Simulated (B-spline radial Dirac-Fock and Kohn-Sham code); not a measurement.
**Scattering functions of Pb**

System: the free lead atom, 1s2 2s2 2p6 3s2 3p6 3d10 4s2 4p6 4d10 4f14 5s2 5p6 5d10 6s1 6p3 (not the ground configuration).

Calculated with a radial atomic solver, using Dirac-Fock densities. f₀ is the Fourier transform of the spherical electron density, S the Waller-Hartree incoherent function, and s = sin θ/λ.

```
s (Å⁻¹)      f₀       S
      0  82.000   0.000
   0.05  80.630   1.702
    0.1  77.344   4.848
   0.15  73.417   7.836
    0.2  69.438  10.598
   0.25  65.547  13.129
    0.3  61.791  15.478
   0.35  58.219  17.730
    0.4  54.877  19.932
   0.45  51.791  22.088
    0.5  48.967  24.189
    0.6  44.041  28.158
    0.7  39.896  31.716
    0.8  36.311  34.805
    0.9  33.127  37.467
      1  30.258  39.807
    1.1  27.670  41.926
    1.2  25.355  43.891
    1.4  21.544  47.487
    1.6  18.748  50.736
    1.8  16.760  53.693
      2  15.315  56.366
    2.5  12.725  61.738
      3  10.481  65.476
    3.5   8.493  68.169
      4   6.970  70.247
      5   5.259  73.297
      6   4.440  75.408
```

f₀ starts at the number of electrons, 82, and has fallen to half at s ≈ 0.67 Å⁻¹. The sum of ⟨r²⟩ over the electrons is 79.36 bohr². It fixes the forward electron scattering factor, f_e(0) = (a₀/3)Σ⟨r²⟩ = 13.999 Å.
